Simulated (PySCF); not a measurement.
Multinuclear NMR of C5H4N2O

Structure with atom numbers: `[CH3:1][C@H:2]1[O:3][C:4]1([C:5]#[N:6])[C:7]#[N:8]`. Hydrogens are named by the atom that carries them.

Method: geometry from GFN2-xTB, PBE0/pcSseg-1 with gauge-including orbitals, in PySCF 2.14 (one computed conformer, non-relativistic Hamiltonian, one averaged value for each set of equivalent atoms, no solvent).

**Question.** Where does 15N resonate?

**Answer.** 
```csv
atoms,environment,σ (ppm),δ (ppm)
N6,nitrile nitrogen,-48.1,-103.7
N8,nitrile nitrogen,-44.9,-106.7
```

Shieldings were converted by a linear fit to measured shifts: 15N: δ = -148.07 − 0.921σ (rms 6.3 ppm, 71 shifts vs CH3NO2, solution or neat liquid). Occasional misses reach two or three times the rms, and more in compound classes unlike the fitted ones.

On a 600 MHz spectrometer 15N resonates near 60.8 MHz, so 1 ppm is 60.8 Hz.

**Question.** Predict the 17O NMR data.

**Answer.** 
```csv
atoms,environment,σ (ppm),δ (ppm)
O3,ether oxygen,243.0,45.3
```

Shieldings were converted by a linear fit to measured shifts: 17O (scatter 10.7 ppm rms, 12.2 ppm with the 3 outliers that the fit left out vs liquid water, solution or neat liquid). Occasional misses reach two or three times the rms, and more in compound classes unlike the fitted ones.

On a 500 MHz spectrometer 17O resonates near 67.8 MHz, so 1 ppm is 67.8 Hz.

The PBE0/pcSseg-1 NMR shielding run behind this (12 atoms in its input) needed 14 s of wall time on one thread (processor not recorded).
